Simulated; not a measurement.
Species: Pt III. Configuration: [Kr] 4d10 4f14 5s1 5p6 5d8 6p1 (not the ground configuration).

Method: Dirac Kohn-Sham, LDA (Slater exchange, Perdew-Zunger correlation), spin-unpolarised, spherical densities, finite nucleus; open shells fill j = l - 1/2 first; Fermi nuclear charge, rms radius 5.427 fm; computed with a radial shooting solver on a logarithmic mesh with Libxc functionals.

Energy parts (eV):
total: -501437.55
kinetic: 573153.35
electron-nucleus: -1258515.47
Hartree: 193328.70
exchange-correlation: -9404.13

Orbitals (lengths in bohr, moments of r in powers of bohr; r(90%) holds 90 % of the orbital's charge):
orbital  occ.  eigenvalue (eV)      <r^2>  r(90%)      <r>  small-component weight
1s1/2       2        -78240.27  0.0004068  0.0314  0.01716                8.73e-02
2s1/2       2        -13761.66   0.006153   0.112  0.07175                2.00e-02
2p1/2       2        -13199.48   0.004359  0.0985  0.05908                2.01e-02
2p3/2       4        -11472.42   0.005549   0.110  0.06751                1.79e-02
3s1/2       2        -3254.985    0.04002   0.275   0.1867                6.65e-03
3p1/2       2        -3001.007    0.03650   0.266   0.1769                6.60e-03
3p3/2       4        -2621.456    0.04296   0.288   0.1924                5.97e-03
3d3/2       4        -2195.293    0.03300   0.261   0.1676                5.86e-03
3d5/2       6        -2113.406    0.03476   0.267   0.1724                5.69e-03
4s1/2       2        -722.3940     0.1949   0.596   0.4152                2.25e-03
4p1/2       2        -614.4779     0.1990   0.608   0.4180                2.15e-03
4p3/2       4        -523.8205     0.2324   0.656   0.4520                1.91e-03
4d3/2       4        -346.2608     0.2467   0.690   0.4617                1.71e-03
4d5/2       6        -329.3891     0.2587   0.707   0.4730                1.65e-03
5s1/2       1        -130.1889      1.000    1.35   0.9444                5.67e-04
4f5/2       6        -102.1788     0.3167   0.823   0.5104                1.27e-03
4f7/2       8         -98.7046     0.3257   0.834   0.5176                1.25e-03
5p1/2       2         -95.1382      1.172    1.47    1.019                4.87e-04
5p3/2       4         -79.4455      1.399    1.61    1.113                4.15e-04
5d3/2       4         -31.9848      2.466    2.21    1.457                2.44e-04
5d5/2       4         -30.2807      2.632    2.29    1.505                2.29e-04
6p1/2       1         -17.5932      8.961    4.10    2.824                6.74e-05
6p3/2       0         -15.8430      10.54    4.43    3.066                5.81e-05

The highest occupied level is 6p1/2 at -17.593 eV. Summed over all electrons, <r^2> = 47.77 bohr^2, which gives a Langevin (diamagnetic) susceptibility term of -37.8 x 10^-6 cm^3/mol. The electron density at the nucleus is 1.965e+06 e/bohr^3. The density falls to 0.001 e/bohr^3 at r = 3.97 bohr.

The calculation behind this took 0.16 s on one thread (processor not recorded).
